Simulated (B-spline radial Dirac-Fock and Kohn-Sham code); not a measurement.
**Ionisation of each subshell: Tb³⁺**

System: the Tb³⁺ ion in the configuration [Xe] 4f8, inside a Watson sphere of charge -3 and radius 2.7 Å (a model of the Madelung potential; inside it an electron's potential energy is raised by 16.0 eV); nuclear rms radius 5.06 fm (A = 159).

The run's input, task.json:

```json
{"items": [{
  "Z": 65,
  "q": 3,
  "cfg": [[1, 0, 2], [2, 0, 2], [2, 1, 6], [3, 0, 2], [3, 1, 6], [3, 2, 10], [4, 0, 2], [4, 1, 6], [4, 2, 10], [4, 3, 8], [5, 0, 2], [5, 1, 6]],
  "A": 159,
  "rrms": 5.06,
  "watson": [-3, 2.7],
  "do": ["binding"]
}]}
```

Run with: `python xray_run.py task.json out`

Method: ΔSCF Dirac-Fock with Breit, self-energy and vacuum polarisation, finite nucleus, configuration average. Computed with an atomic code on a B-spline grid. Electron correlation is not included. Energies are counted from the vacuum level.

All terms are in eV, carry their sign (relaxation lowers the binding energy) and add up to the binding energy; ⟨r⟩ is the mean radius of the orbital in the initial state.

```
subshell  −ε (Koopmans)  relaxation    Gaunt  retardation     QED  binding energy  ⟨r⟩ (bohr)
      1s        52321.1      -78.25  -163.85        14.32  -77.46         52015.8       0.022
      2s         8807.1      -44.84   -16.87         1.13  -10.63          8735.9       0.091
   2p1/2         8349.3      -48.90   -29.40         3.24    0.36          8274.6       0.076
   2p3/2         7600.8      -46.71   -20.70         4.14   -0.79          7536.7       0.083
      3s         2018.9      -23.67    -2.82         0.15   -2.37          1990.2       0.238
   3p1/2         1819.9      -24.43    -5.13         0.51    0.04          1790.9       0.228
   3p3/2         1662.4      -23.40    -3.40         0.72   -0.18          1636.1       0.241
   3d3/2         1324.1      -25.56    -2.00         0.15    0.20          1296.9       0.214
   3d5/2         1290.2      -25.17    -1.27         0.17    0.11          1264.0       0.218
      4s          437.9       -9.19    -0.55         0.03   -0.55           427.7       0.541
   4p1/2          358.1       -8.90    -1.01         0.10    0.02           348.3       0.553
   4p3/2          322.6       -8.22    -0.61         0.15   -0.03           313.9       0.581
   4d3/2          189.9       -7.61    -0.23         0.02    0.05           182.1       0.617
   4d5/2          183.3       -7.37    -0.08         0.02    0.03           175.9       0.628
      4f          29.24       -5.21     0.14        -0.02    0.02           24.17       0.809
      5s          71.62       -1.12    -0.08         0.00   -0.09           70.33       1.321
   5p1/2          46.69       -0.95    -0.12         0.01    0.01           45.63       1.459
   5p3/2          41.59       -0.80    -0.06         0.02    0.00           40.74       1.542
```

For the deepest level, K (1s), the Breit terms make up -0.287 % of the binding energy, QED -0.149 % and orbital relaxation -0.150 %.

Spin-orbit splittings: 2p 737.9 eV, 3p 154.8 eV, 3d 32.89 eV, 4p 34.38 eV, 4d 6.17 eV, 5p 4.89 eV.
